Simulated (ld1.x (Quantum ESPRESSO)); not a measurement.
## Ti PAW: all-electron and pseudo phase curves

- Element: titanium
- Generator: ld1.x (Quantum ESPRESSO) 7.5
- Type: PAW
- Functional: LDA (PZ)
- Relativity: scalar-relativistic
- Frozen core: [Ne]
- Valence charge: 12
- Reference configuration: 3s2 3p6 3d2 4s1.5 4p0 (charge +0.5)
- Partial waves: 3s (bound): rcut 1.35, rcutus 1.60 bohr; 4s (bound): rcut 1.35, rcutus 1.60 bohr; 3p (bound): rcut 1.60, rcutus 2.10 bohr; 4p (bound, empty): rcut 1.60, rcutus 2.10 bohr; 3d (bound): rcut 1.70, rcutus 1.90 bohr; 3d channel at 0.15 Ry: rcut 1.70, rcutus 1.90 bohr
- Local potential: all-electron potential smoothed inside 2.05 bohr (lloc = -2)
- Core correction: Bessel-smoothed model core, default radius (core density twice the valence density)
- Augmentation charge: BESSEL, radius 1.30 bohr

The phase is arctan(r·u′/u) with u = r·R(r), unwrapped; energies in Ry, scanned from -7 to 5 Ry. A pole is an energy at which the radial function vanishes at the test radius. The pseudo phase is shifted by a multiple of π to meet the all-electron one at the reference energy, and phase errors are pseudo minus all-electron; the curves can meet again beyond the range given. Levels narrower than the energy grid can be missing from the lists of poles.

Question: For each channel, where are the poles, and over which energies does the pseudopotential scatter like the atom?

Answer:

```json
{"channel": "s", "radius (bohr)": "2.29", "reference energy (Ry)": "-0.55", "poles, all-electron": "-4.74, 3.84", "poles, pseudo": "-4.74, 3.84", "unbroken range about the reference energy with phases within 0.05 rad": "the whole range", "phase error 1 Ry above the reference energy (rad)": "+0.000"}
{"channel": "p", "radius (bohr)": "2.29", "reference energy (Ry)": "-0.30", "poles, all-electron": "-2.94, 4.85", "poles, pseudo": "-2.94, 4.78", "unbroken range about the reference energy with phases within 0.05 rad": "the whole range", "phase error 1 Ry above the reference energy (rad)": "-0.002"}
{"channel": "d", "radius (bohr)": "2.29", "reference energy (Ry)": "-0.58", "poles, all-electron": "-0.10", "poles, pseudo": "-0.10", "unbroken range about the reference energy with phases within 0.05 rad": "the whole range", "phase error 1 Ry above the reference energy (rad)": "-0.000"}
```

Phases in the p channel:

| E (Ry) | all-electron | pseudo |
| --- | --- | --- |
| -7.00 | 1.387 | 1.387 |
| -6.74 | 1.383 | 1.383 |
| -6.48 | 1.377 | 1.377 |
| -6.22 | 1.372 | 1.372 |
| -5.96 | 1.366 | 1.365 |
| -5.70 | 1.359 | 1.358 |
| -5.44 | 1.351 | 1.350 |
| -5.18 | 1.341 | 1.341 |
| -4.92 | 1.330 | 1.330 |
| -4.66 | 1.316 | 1.316 |
| -4.40 | 1.298 | 1.298 |
| -4.14 | 1.273 | 1.273 |
| -3.88 | 1.232 | 1.231 |
| -3.62 | 1.144 | 1.144 |
| -3.36 | 0.769 | 0.768 |
| -3.10 | -1.310 | -1.310 |
| -2.84 | -1.636 | -1.636 |
| -2.58 | -1.723 | -1.723 |
| -2.32 | -1.769 | -1.769 |
| -2.06 | -1.804 | -1.804 |
| -1.80 | -1.834 | -1.834 |
| -1.54 | -1.864 | -1.864 |
| -1.28 | -1.897 | -1.897 |
| -1.02 | -1.934 | -1.934 |
| -0.76 | -1.978 | -1.978 |
| -0.50 | -2.034 | -2.034 |
| -0.24 | -2.108 | -2.108 |
| 0.02 | -2.209 | -2.209 |
| 0.28 | -2.356 | -2.356 |
| 0.54 | -2.578 | -2.579 |
| 0.80 | -2.909 | -2.911 |
| 1.06 | -3.330 | -3.335 |
| 1.32 | -3.725 | -3.731 |
| 1.58 | -4.010 | -4.015 |
| 1.84 | -4.198 | -4.202 |
| 2.10 | -4.324 | -4.328 |
| 2.36 | -4.412 | -4.415 |
| 2.62 | -4.476 | -4.480 |
| 2.88 | -4.526 | -4.529 |
| 3.14 | -4.565 | -4.569 |
| 3.40 | -4.597 | -4.601 |
| 3.66 | -4.624 | -4.628 |
| 3.92 | -4.648 | -4.651 |
| 4.18 | -4.668 | -4.672 |
| 4.44 | -4.686 | -4.691 |
| 4.70 | -4.703 | -4.707 |
| 4.96 | -4.719 | -4.723 |

Time and hardware: the calculation behind this took 4.4 s of wall time on one thread (processor not recorded).
